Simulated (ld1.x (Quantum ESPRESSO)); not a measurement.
**indium: PAW pseudisation with PBE, scalar-relativistic reference atom.**

* Element: In
* Generator: ld1.x (Quantum ESPRESSO) 7.5
* Type: PAW
* Functional: PBE
* Relativity: scalar-relativistic
* Frozen core: [Kr] 4d10
* Valence charge: 3
* Reference configuration: 5s1.5 5p1.5
* Partial waves: 5s (bound): rcut 2.15, rcutus 2.60 bohr; 5s channel at 0.95 Ry: rcut 2.15, rcutus 2.60 bohr; 5p (bound): rcut 1.55, rcutus 2.00 bohr; 5p channel at 2.95 Ry: rcut 1.55, rcutus 2.00 bohr; 5d channel at 0.25 Ry: rc 2.35 bohr
* Local potential: the d channel
* Core correction: Bessel-smoothed model core, default radius (core density twice the valence density)
* Augmentation charge: PSQ, inside the norm-conserving radii

All-electron outer shells of the reference configuration (PBE, scalar-relativistic, ld1.x):

```
shell  level (eV)  outermost node (bohr)  outermost maximum (bohr)
   4p      -78.99                   0.42                      0.82
   4d      -19.45                   0.40                      0.94
   5s       -8.73                   1.02                      2.13
   5p       -2.88                   1.14                      2.81
```

Results:

```
Configuration tests                       : test run stopped at test 3 of 7 (negative rho)
Lowest eigenvalue of the overlap operator : -6.71 (p channel); it is negative, so in a basis up to 400 Ry S is not positive definite and the file is unfit for use
Density cutoff estimated by the generator : 110 Ry
```

The ghost test of this file was not conclusive. Its overlap operator is not positive definite in a basis up to 400 Ry (lowest eigenvalue s -0.23, p -6.71), so the file is unfit for use: the generalised eigenproblem breaks down once the basis is large enough, and its test numbers describe a broken file.

Generation and tests took about 2.2 s on one core of a shared server CPU.
